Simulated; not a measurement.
Reactions of CH6AlBO2Si (`[OH][Al]([OH])[CH]1B[SiH2]1`).

Program: an electronic-structure code. Geometries: PBE0-D4/def2-TZVP. ΔE: electronic, gas phase. CCSD(T)/CBS is the MP2 limit (def2-TZVPP, def2-QZVPP) plus CCSD(T) − MP2 in def2-TZVPP, frozen cores. This one scheme is used for every species, atoms too. Functionals use def2-TZVPP. Open shells (•) are unrestricted, without spin–orbit coupling. Spin–orbit coupling would lower the free atoms: a little for Al, B, C, O, Si. For Br, Se outer-core shells are correlated without core-valence functions, so the limit isn't a true one: a few kJ/mol of doubt a bond, and 10 to 20 or more in all where bonds break to atoms. Scalar relativity is left out up to krypton. One conformer a species, not always the lowest.

```
                                                                      reaction  CCSD(T)/CBS(def2) (kcal/mol)
     `[OH][Al]([OH])[CH]1B[SiH2]1` + HCl → `[OH][Al]([OH])[Cl]` + `B1C[SiH2]1`                         -21.2
   `[OH][Al]([OH])[CH]1B[SiH2]1` + H₂Se → `[OH][Al]([OH])[SeH]` + `B1C[SiH2]1`                         -10.5
      `[OH][Al]([OH])[CH]1B[SiH2]1` + H–F → `[OH][Al]([OH])[F]` + `B1C[SiH2]1`                             ?
           `[OH][Al]([OH])[CH]1B[SiH2]1` + H₂ → `[OH][AlH][OH]` + `B1C[SiH2]1`                             ?
     `[OH][Al]([OH])[CH]1B[SiH2]1` + H₂S → `[OH][Al]([OH])[SH]` + `B1C[SiH2]1`                          -9.0
             `[OH][Al]([OH])[CH]1B[SiH2]1` → Al• + B• + C• + 6 H• + 2 O• + Si•                        1060.7
        `[OH][Al]([OH])[CH]1B[SiH2]1` + HBr → `BrC1B[SiH2]1` + `[OH][AlH][OH]`                          29.7
`[OH][Al]([OH])[CH]1B[SiH2]1` + `CNC` → `C[N](C)[Al]([OH])[OH]` + `B1C[SiH2]1`                          -2.4
```

Question: Fill in the missing values. (Estimate.)

Answer: Computed: `[OH][Al]([OH])[CH]1B[SiH2]1` + H–F → `[OH][Al]([OH])[F]` + `B1C[SiH2]1`: -25.6 kcal/mol; `[OH][Al]([OH])[CH]1B[SiH2]1` + H₂ → `[OH][AlH][OH]` + `B1C[SiH2]1`: +12.6 kcal/mol.

Largest T1 diagnostic: 0.018, for Al•.

Wall times of runs on species here (2 to 14 atoms): PBE0-D4/def2-TZVPP single point (16 runs), 0.05 to 8 s each on 2 to 4 threads; CCSD(T)/def2-QZVPP single point (9 runs), 0.15 to 23 s each on 2 to 4 threads, plus one NVIDIA H100 GPU for 2 of the runs; MP2/def2-QZVPP single point (7 runs), 7 to 60 s each on 2 to 4 threads; PBE0-D4/def2-TZVP vibrational analysis (15 runs), 0.15 s to 5.2 min each on 2 to 4 threads. They ran on various AMD EPYC, Arm Neoverse and Intel Xeon processors (where recorded). Some hosts and some GPUs were shared, so the times are rough. The program was a development build.
